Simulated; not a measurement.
Computed with an electronic-structure code on PBE0-D4/def2-TZVP structures; ΔE is electronic, products minus reactants. CBS: MP2 limit from def2 TZ/QZ plus the TZ coupled-cluster correction, frozen cores. Functionals use def2-TZVPP. B3LYP here is the variant with VWN-RPA as its local correlation; programs differ in this. Elements past krypton have def2 core potentials. For Br, I outer-core shells are correlated without core-valence functions, which leaves a few kJ/mol of doubt a bond. Scalar relativity is left out up to krypton. Each species was taken in one conformer, which may not be the lowest.

Reaction (ligand exchange at the Si–C bond): `[SiH3][C@H]1O[C@@H]1I` + `[OH][Al]([OH])[Br]` → `[OH][Al]([Br])[O][SiH3]` + `IC1CO1`

```csv
level,ΔE (kJ/mol)
ωB97X-V,-116.3
ωB97M-V,-114.9
PBE,-100.6
r2SCAN,-114.1
B3LYP,-119.6
CCSD(T)/def2-TZVPP,-116.7
SCS-MP2/def2-QZVPP,-121.8
CCSD/CBS(def2),-120.1
```

Task: What does CCSD(T)/CBS give? (An estimate is asked.)

Result: Computed: -115.4 kJ/mol. The listed levels differ from it by -0.9, 0.5, 14.8, 1.3, -4.2, -1.3, -6.4, -4.7 kJ/mol.

Largest T1 diagnostic among the species: 0.012.

From PBE to PBE0 (25 % exact exchange), in def2-TZVPP and without D4, ΔE moves by −8.9 kJ/mol. In def2-TZVPP, CCSD(T) changes the Hartree–Fock value by +27.9 kJ/mol (the triples alone add +4.7 kJ/mol) and MP2 changes it by +27.9 kJ/mol.

CCSD(T)/CBS has its own doubt, a few kJ/mol and more with outer-core shells, so smaller differences from it don't rank the levels.

Wall times of runs on species here (6 to 10 atoms): PBE0-D4/def2-TZVPP single point (4 runs), 2.2 to 3.6 s each; wB97X-V/def2-TZVPP single point (4 runs), 6 to 9.5 s each; PBE0-D4/def2-TZVP relaxation (4 runs), 22 to 92 s each; PBE0-D4/def2-TZVP vibrational analysis (3 runs), 88 s to 2 min each. They ran on 2 to 4 threads of Arm Neoverse V1 (where recorded). Some hosts were shared with other jobs. The program was a development build.
